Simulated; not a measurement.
The numbers below are computed, except where a source is named.
Initial-state core-level shifts of neutral californium when its valence configuration changes from [Rn] 5f10 7s2. Code: a radial shooting solver on a logarithmic mesh with Libxc functionals. Model: scalar-relativistic Kohn-Sham, LDA (Slater exchange, Perdew-Wang correlation), spin-polarised, spherical densities, finite nucleus; open shells are filled with parallel spins first (spin-orbit coupling, left out, can overturn this in heavy ions); Fermi nuclear charge, rms radius 5.84 fm (estimated from 0.836 A^(1/3) + 0.57 fm). Shifts are changes of the shell-averaged eigenvalues in eV (positive: less bound); the change of the density at the nucleus, which sets a Mossbauer isomer shift, is in e/bohr^3, on a base of 1.144e+07.

valence            1s       4f       5p       6p  density at nucleus
5f10 6d2       +0.494   +0.536   +0.577   +0.692                -432
5f11 6d1       +3.725   +4.137   +4.079   +2.474                -517
5f8 7s2 7p2   -15.815  -16.927  -16.434  -10.875                +580
5f9 6d2 7p1    -5.512   -5.975   -5.755   -3.296                -316
5f9 6d1 7s2    -4.870   -5.368   -5.168   -2.739                +188
5f9 7s2 7p1    -7.603   -8.107   -7.931   -5.482                +272
5f10 7s1 7p1   -1.605   -1.586   -1.592   -1.611                -195
5f8 6d4        -7.871   -8.910   -8.360   -3.058                -172
5f10 6d1 7s1   +0.428   +0.444   +0.467   +0.541                -215

Time and hardware: 10 timed runs behind this took 0.32 to 1.5 s of wall time each (median 0.34 s), on one thread (processor not recorded).
